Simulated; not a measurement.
Results of a calculation; reference values are marked as such.
Es, configuration [Xe] 4f14 5d10 5f11.25 6s1.75 6p6 7s2 (fractional occupations, a model configuration).

Level of theory: scalar-relativistic Kohn-Sham, exchange-only PBE, spin-unpolarised, spherical densities, point nucleus (a radial shooting solver on a logarithmic mesh with Libxc functionals).

Energy parts (eV):
total: -920404.30
kinetic: 1124680.94
electron-nucleus: -2369332.14
Hartree: 338782.06
exchange: -14535.16

Orbitals (lengths in bohr, moments of r in powers of bohr; r(90%) holds 90 % of the orbital's charge):
orbital	occ.	eigenvalue (eV)	r(90%)
1s	2	-139376.9	0.0227
2s	2	-26818.80	0.0801
2p	6	-21600.40	0.0799
3s	2	-6924.149	0.194
3p	6	-5501.848	0.207
3d	10	-4416.941	0.195
4s	2	-1835.399	0.405
4p	6	-1372.966	0.446
4d	10	-959.7766	0.472
4f	14	-539.1798	0.476
5s	2	-418.4055	0.813
5p	6	-270.8213	0.930
5d	10	-130.2226	1.10
6s	1.75	-57.1435	1.82
6p	6	-23.5767	2.39
7s	2	-3.4350	6.03
5f	11.25	-3.4302	1.91

The highest occupied level is 5f at -3.430 eV. Summed over all electrons, <r^2> = 91.98 bohr^2, which gives a Langevin (diamagnetic) susceptibility term of -72.9 x 10^-6 cm^3/mol.

The calculation behind this took 0.28 s of wall time on one thread (processor not recorded).
